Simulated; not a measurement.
Steps of a relaxation of `C/C=N\[SiH2]C` with RKS PBE-D4/def2-SVP.

```sh
$ dft run in.yaml --threads 4 --pin off --events-out ev --progress --plain --max-ram 10444MiB
```

```yaml
crystal:
  periodic: [false, false, false]
  atoms:
    - {symbol: C, position_ang: [-1.958700, 1.003700, 0.684900]}
    - {symbol: C, position_ang: [-0.772700, 1.505500, -0.047000]}
    - {symbol: N, position_ang: [0.261000, 0.848400, -0.392400]}
    - {symbol: Si, position_ang: [0.595600, -0.819900, -0.038900]}
    - {symbol: C, position_ang: [2.171200, -1.307800, -0.718300]}
    - {symbol: H, position_ang: [-2.124000, 1.670700, 1.574800]}
    - {symbol: H, position_ang: [-1.970700, -0.001500, 0.956400]}
    - {symbol: H, position_ang: [-2.830400, 1.253700, 0.019500]}
    - {symbol: H, position_ang: [-0.772600, 2.593600, -0.288600]}
    - {symbol: H, position_ang: [-0.570300, -1.590300, -0.660900]}
    - {symbol: H, position_ang: [0.435200, -1.019900, 1.453900]}
    - {symbol: H, position_ang: [2.402000, -2.350300, -0.501000]}
    - {symbol: H, position_ang: [2.920900, -0.691400, -0.250000]}
    - {symbol: H, position_ang: [2.200500, -1.123700, -1.763600]}
basis:
  gaussian: {orbitals: def2-SVP}
hamiltonian: {xc: pbe, dispersion: d4}
relax: {f_tol: 0.03, max_steps: 200}
```

Positions (Å) and forces (eV/Å) along the path, 10 of 22 steps:

```xyz
14
step=1 energy=-12608.9003 eV
C    -1.959    1.004    0.685   -1.115    3.367   -0.504
C    -0.773    1.506   -0.047    0.834   -0.127    0.017
N     0.261    0.848   -0.392    0.474    0.617   -0.230
Si    0.596   -0.820   -0.039   -2.549   -0.195    0.577
C     2.171   -1.308   -0.718    0.765   -0.641    0.674
H    -2.124    1.671    1.575    0.014   -0.367   -0.154
H    -1.971   -0.002    0.956    0.108   -2.390    0.576
H    -2.830    1.254    0.019    0.045   -0.317    0.316
H    -0.773    2.594   -0.289   -0.302    0.177   -0.080
H    -0.570   -1.590   -0.661    0.281   -0.164    0.048
H     0.435   -1.020    1.454    0.293   -0.120    0.012
H     2.402   -2.350   -0.501    0.157   -0.594    0.011
H     2.921   -0.691   -0.250    0.930    0.568    0.397
H     2.200   -1.124   -1.764    0.065    0.186   -1.662
14
step=3 energy=-12609.2333 eV
C    -2.060    1.190    0.726   -0.069   -0.449   -0.073
C    -0.809    1.544   -0.047    0.121   -0.276    0.408
N     0.179    0.789   -0.333    0.105   -0.223   -0.092
Si    0.530   -0.941   -0.053    0.000    0.393   -0.177
C     2.266   -1.308   -0.740   -0.413    0.106    0.142
H    -2.236    1.913    1.555   -0.028   -0.028   -0.122
H    -2.012    0.153    1.146    0.032    0.349   -0.102
H    -2.949    1.227    0.049    0.122    0.127    0.149
H    -0.752    2.622   -0.347   -0.037   -0.014   -0.113
H    -0.517   -1.785   -0.753    0.083    0.017    0.020
H     0.497   -1.293    1.426    0.011    0.055   -0.120
H     2.503   -2.379   -0.576    0.103    0.026    0.021
H     2.999   -0.674   -0.199    0.051   -0.095   -0.030
H     2.349   -1.088   -1.825   -0.083    0.011    0.090
14
step=4 energy=-12609.2690 eV
C    -2.029    1.137    0.713   -0.122    0.063   -0.060
C    -0.786    1.538   -0.038    0.066   -0.043   -0.002
N     0.219    0.820   -0.359   -0.034    0.067   -0.014
Si    0.527   -0.895   -0.052   -0.129   -0.018    0.072
C     2.229   -1.307   -0.718    0.067    0.019    0.015
H    -2.198    1.819    1.576    0.017   -0.037   -0.027
H    -1.994    0.090    1.073    0.009    0.006    0.003
H    -2.919    1.260    0.051    0.088   -0.018    0.074
H    -0.777    2.617   -0.350   -0.006   -0.046    0.015
H    -0.524   -1.744   -0.738    0.039    0.026    0.024
H     0.484   -1.206    1.432   -0.023    0.017   -0.048
H     2.477   -2.373   -0.545    0.011   -0.026   -0.005
H     2.992   -0.683   -0.211    0.014   -0.011   -0.015
H     2.286   -1.101   -1.805    0.003    0.001   -0.033
14
step=8 energy=-12609.2723 eV
C    -1.999    1.142    0.756    0.016    0.022   -0.015
C    -0.814    1.524   -0.098   -0.013   -0.005    0.040
N     0.173    0.805   -0.468   -0.033   -0.029    0.014
Si    0.496   -0.899   -0.103    0.034    0.008   -0.027
C     2.244   -1.296   -0.674   -0.034    0.008   -0.020
H    -2.067    1.810    1.644    0.005   -0.019   -0.047
H    -1.957    0.089    1.099   -0.001    0.011   -0.003
H    -2.940    1.298    0.182    0.030   -0.004    0.024
H    -0.837    2.592   -0.440   -0.005   -0.003   -0.005
H    -0.492   -1.765   -0.851    0.007    0.014    0.009
H     0.358   -1.202    1.374    0.000   -0.007   -0.006
H     2.482   -2.367   -0.507    0.004    0.010    0.005
H     2.989   -0.682   -0.128   -0.011   -0.002    0.001
H     2.349   -1.079   -1.757    0.003   -0.004    0.028
14
step=9 energy=-12609.2713 eV rejected
C    -1.961    1.161    0.813    0.043    0.142   -0.056
C    -0.841    1.505   -0.153   -0.076   -0.073    0.041
N     0.117    0.770   -0.569   -0.147   -0.057    0.091
Si    0.458   -0.927   -0.178    0.077    0.021   -0.025
C     2.255   -1.280   -0.633   -0.029    0.113    0.003
H    -1.938    1.857    1.687   -0.025   -0.105   -0.159
H    -1.903    0.118    1.185    0.027    0.046   -0.020
H    -2.952    1.311    0.320    0.185    0.007    0.069
H    -0.895    2.555   -0.548   -0.016   -0.049    0.060
H    -0.475   -1.789   -1.001    0.054    0.034    0.030
H     0.239   -1.267    1.286    0.002    0.007   -0.067
H     2.507   -2.344   -0.452    0.004    0.002    0.009
H     2.939   -0.649   -0.023   -0.078   -0.080   -0.087
H     2.438   -1.051   -1.706   -0.022   -0.008    0.112
14
step=12 energy=-12609.2753 eV
C    -1.925    1.186    0.863    0.065    0.118   -0.123
C    -0.867    1.480   -0.188    0.102   -0.007    0.101
N     0.054    0.720   -0.646   -0.260    0.029    0.142
Si    0.424   -0.964   -0.244    0.067   -0.065   -0.037
C     2.256   -1.259   -0.600   -0.007    0.137    0.034
H    -1.866    1.935    1.691   -0.016   -0.111   -0.167
H    -1.837    0.167    1.293    0.024    0.056   -0.046
H    -2.940    1.299    0.412    0.153    0.003    0.072
H    -0.917    2.526   -0.598   -0.066   -0.125    0.049
H    -0.439   -1.831   -1.139    0.083    0.050    0.063
H     0.128   -1.343    1.200    0.017    0.011   -0.094
H     2.538   -2.314   -0.400   -0.024    0.014    0.002
H     2.888   -0.605    0.045   -0.104   -0.102   -0.117
H     2.490   -1.026   -1.662   -0.034   -0.008    0.121
14
step=14 energy=-12609.2877 eV
C    -1.900    1.213    0.883    0.004    0.030    0.015
C    -0.875    1.465   -0.192    0.058   -0.094   -0.045
N    -0.001    0.667   -0.669   -0.010   -0.018    0.029
Si    0.407   -1.006   -0.271   -0.041    0.057    0.023
C     2.248   -1.235   -0.581   -0.005    0.010   -0.004
H    -1.820    1.981    1.682   -0.005    0.011    0.007
H    -1.812    0.206    1.334    0.018   -0.015    0.002
H    -2.918    1.327    0.452   -0.019    0.002    0.003
H    -0.925    2.497   -0.627   -0.012    0.007   -0.001
H    -0.393   -1.887   -1.196    0.004    0.010   -0.017
H     0.085   -1.422    1.153   -0.001    0.004   -0.022
H     2.550   -2.286   -0.400    0.004   -0.007    0.003
H     2.844   -0.582    0.088    0.002    0.001    0.005
H     2.495   -0.970   -1.628    0.003    0.001    0.002
14
step=18 energy=-12609.2979 eV
C    -1.755    1.267    0.975   -0.014    0.046   -0.084
C    -0.945    1.392   -0.298    0.014   -0.067    0.123
N    -0.174    0.536   -0.846   -0.040    0.062    0.044
Si    0.318   -1.100   -0.419   -0.006   -0.011   -0.013
C     2.203   -1.158   -0.466   -0.004    0.052   -0.011
H    -1.551    2.130    1.648   -0.014   -0.066   -0.059
H    -1.558    0.321    1.518    0.009    0.023   -0.036
H    -2.842    1.318    0.730    0.103    0.010    0.021
H    -1.059    2.386   -0.805   -0.027   -0.018   -0.003
H    -0.267   -1.982   -1.494    0.030    0.010    0.038
H    -0.164   -1.629    0.922    0.015    0.014   -0.027
H     2.563   -2.196   -0.315    0.001    0.011    0.006
H     2.645   -0.518    0.328   -0.045   -0.050   -0.057
H     2.572   -0.795   -1.448   -0.020   -0.015    0.057
14
step=21 energy=-12609.3000 eV
C    -1.750    1.258    0.969    0.005    0.003   -0.019
C    -0.942    1.392   -0.298   -0.026    0.018    0.023
N    -0.169    0.543   -0.850    0.012   -0.010    0.000
Si    0.317   -1.093   -0.417   -0.004    0.001   -0.010
C     2.198   -1.156   -0.467    0.002    0.003    0.004
H    -1.532    2.105    1.655    0.001   -0.003    0.000
H    -1.563    0.302    1.493   -0.002   -0.002    0.000
H    -2.834    1.331    0.729    0.011    0.004    0.002
H    -1.068    2.385   -0.804    0.000   -0.006   -0.001
H    -0.271   -1.983   -1.479    0.002   -0.006   -0.001
H    -0.162   -1.608    0.928    0.003   -0.002    0.002
H     2.558   -2.193   -0.311    0.000   -0.001    0.000
H     2.636   -0.517    0.326   -0.001   -0.001   -0.003
H     2.569   -0.795   -1.446   -0.003    0.000    0.003
14
step=22 energy=-12609.3002 eV
C    -1.736    1.261    0.974   -0.004    0.006   -0.013
C    -0.949    1.385   -0.307   -0.003    0.005    0.003
N    -0.186    0.531   -0.866   -0.005    0.000    0.014
Si    0.308   -1.102   -0.429    0.007   -0.003   -0.004
C     2.191   -1.147   -0.457    0.003    0.008    0.003
H    -1.494    2.104    1.656    0.000   -0.009   -0.008
H    -1.553    0.302    1.495   -0.001   -0.003    0.001
H    -2.823    1.349    0.754    0.014    0.003    0.004
H    -1.080    2.375   -0.817   -0.003   -0.004    0.001
H    -0.258   -1.998   -1.498    0.002    0.002    0.004
H    -0.177   -1.624    0.911   -0.004    0.000   -0.001
H     2.560   -2.181   -0.301   -0.001    0.001    0.000
H     2.612   -0.506    0.345   -0.004   -0.006   -0.009
H     2.571   -0.777   -1.430   -0.003   -0.001    0.004
```

Hardware: 4 threads of an Arm Neoverse V1 on a shared host. Wall time 29 s, peak host memory 0.16 GiB.
